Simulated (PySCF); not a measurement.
Zr(eta5-pyrrolyl)Cl3, C₄H₄Cl₃NZr (singlet state).
Bonds: Zr1–N2, Zr1–C3, Zr1–C4, Zr1–C5, Zr1–C6, Zr1–Cl11, Zr1–Cl12, Zr1–Cl13, N2–C3, N2–C6, C3–C4, C4–C5, C5–C6. Hydrogens: H7 on C3; H8 on C4; H9 on C5; H10 on C6.

Computed by this run: PBE0-D3(BJ)/def2-SVP geometry optimisation, gas phase, def2 core potentials past Kr (PySCF); density fitting, grid level 1; the optimiser is geomeTRIC in internal coordinates, started from a GFN2-xTB structure with every atom displaced at random (about 0.03 Å).

Step 0: E = -44522.9614 eV
```
atom  x, y, z in Å  |  force x, y, z in eV/Å
Zr1    -0.1375   -0.4176   -1.2456   -2.574   1.157  -1.519
N2     -0.7210   -1.0726    0.7341   -0.472   1.095   1.640
C3     -1.2407    0.2206    0.7905    8.233  -0.459   0.620
C4     -0.0209    1.1453    0.9064   -6.129  -0.010  -0.044
C5      1.0572    0.3457    0.9079    3.399   1.098   1.479
C6      0.6523   -0.9583    0.8411   -0.646  -2.878   0.852
H7     -2.2204    0.4111    0.8737   -4.066   0.874  -0.104
H8     -0.1489    2.2246    1.0375    0.429  -0.140  -0.264
H9      2.0646    0.7513    1.1518   -0.450  -0.601  -0.651
H10     1.2590   -1.8793    0.9649   -0.273   0.548  -0.384
Cl11    1.8488   -0.3232   -2.1734    3.186   0.024  -1.195
Cl12   -1.1378    1.4693   -2.2394   -0.133   0.264   0.031
Cl13   -1.2242   -1.9691   -2.5273   -0.504  -0.973  -0.460
```

Step 1: E = -44524.1285 eV
```
atom  x, y, z in Å  |  force x, y, z in eV/Å
Zr1    -0.1521   -0.4085   -1.2988   -0.200   0.543  -1.309
N2     -0.7130   -1.0494    0.8050   -0.165  -0.145   0.072
C3     -1.1650    0.2405    0.8326    0.311  -0.164   0.455
C4     -0.0811    1.1459    0.9295   -1.258  -0.230   0.049
C5      1.0641    0.3535    0.9568    0.936   0.198   0.477
C6      0.6538   -0.9881    0.8801   -0.376   0.088   0.396
H7     -2.2319    0.4574    0.9005   -0.006   0.017  -0.330
H8     -0.2158    2.2206    1.0329    0.357   0.087  -0.186
H9      2.0660    0.7350    1.1458    0.160  -0.130  -0.351
H10     1.2451   -1.9001    0.9561    0.105   0.008  -0.159
Cl11    2.0141   -0.3288   -2.2701   -0.231  -0.098   0.316
Cl12   -1.1772    1.5094   -2.2575    0.165  -0.261   0.199
Cl13   -1.2763   -2.0395   -2.5908    0.200   0.086   0.373
```

Step 2: E = -44524.2210 eV
```
atom  x, y, z in Å  |  force x, y, z in eV/Å
Zr1    -0.1638   -0.3929   -1.3061    0.096   0.399  -0.526
N2     -0.7232   -1.0548    0.8120    0.217  -0.215   0.039
C3     -1.1704    0.2309    0.8394   -0.191  -0.098   0.274
C4     -0.0941    1.1277    0.9269   -0.168   0.353   0.133
C5      1.0867    0.3591    0.9640   -0.498  -0.205   0.164
C6      0.6429   -0.9803    0.8917    0.113  -0.074   0.254
H7     -2.2443    0.4503    0.8652    0.209   0.017  -0.215
H8     -0.2094    2.2069    1.0033    0.206   0.092  -0.150
H9      2.1013    0.7284    1.1022    0.042  -0.064  -0.236
H10     1.2397   -1.8908    0.9377    0.071  -0.036  -0.098
Cl11    2.0210   -0.3201   -2.2168   -0.184  -0.093   0.182
Cl12   -1.1837    1.5112   -2.2281    0.015   0.035  -0.016
Cl13   -1.2721   -2.0277   -2.5692    0.072  -0.112   0.196
```

Question: Estimate the geometry and energy of step 3. (The exact step hangs on the optimiser's Hessian estimate; all steps are aligned on step 2, rigid shifts and turns removed.)

Answer: E = -44524.2781 eV, largest force 0.586 eV/Å
```
atom  x, y, z in Å  |  force x, y, z in eV/Å
Zr1    -0.1724   -0.3684   -1.3110    0.160   0.343   0.310
N2     -0.7246   -1.0682    0.8215    0.083   0.028   0.001
C3     -1.1694    0.2221    0.8561   -0.583  -0.061  -0.003
C4     -0.1119    1.1384    0.9370    0.520  -0.231  -0.003
C5      1.0707    0.3530    0.9649   -0.448  -0.116   0.030
C6      0.6380   -0.9919    0.9023    0.151   0.172   0.008
H7     -2.2423    0.4423    0.8192    0.163  -0.031  -0.032
H8     -0.1886    2.2248    0.9722    0.021  -0.035  -0.075
H9      2.0978    0.7033    1.0310    0.046   0.040  -0.079
H10     1.2512   -1.8959    0.8983   -0.011   0.035   0.007
Cl11    2.0258   -0.3140   -2.1415   -0.002  -0.054  -0.056
Cl12   -1.1933    1.5338   -2.1993   -0.067   0.183  -0.149
Cl13   -1.2503   -2.0312   -2.5286   -0.031  -0.272   0.041
```

The energy changes by -0.0571 eV. The first-order estimate −F·Δx gives -0.1065 eV and the mean of the old and new forces, exact on a quadratic surface, -0.0554 eV. The step makes an angle of 56° with the force vector and moves no atom by more than 0.076 Å.

What follows is the cost of the whole optimisation. On Arm Neoverse V1, one thread, shared host, this took 5.3 min and 0.78 GiB of memory at its peak.
